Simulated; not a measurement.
Rg, configuration [Rn] 5f14 6d9.5 7s1 7p0.5 (fractional occupations, a model configuration). All-electron calculation, Dirac Kohn-Sham, PBE, spin-unpolarised, spherical densities, finite nucleus; open shells fill j = l - 1/2 first; Fermi nuclear charge, rms radius 6.05 fm (estimated from 0.836 A^(1/3) + 0.57 fm). Program: a radial shooting solver on a logarithmic mesh with Libxc functionals.

X-ray form factor f0, the Fourier transform of the density (f0(0) = 111):

sin(theta)/lambda (1/angstrom)  f0 (electrons)
0.05                                   109.549
0.1                                    105.757
0.15                                   100.711
0.2                                     95.279
0.25                                    89.945
0.3                                     84.916
0.4                                     75.954
0.5                                     68.350
0.6                                     61.888
0.8                                     51.684
1                                       44.220
1.25                                    37.480
1.5                                     32.435
2                                       24.641

Timing: the calculation behind this took 0.27 s of wall time on one thread of Intel Xeon Platinum 8488C. The host was shared, so the time is rough.
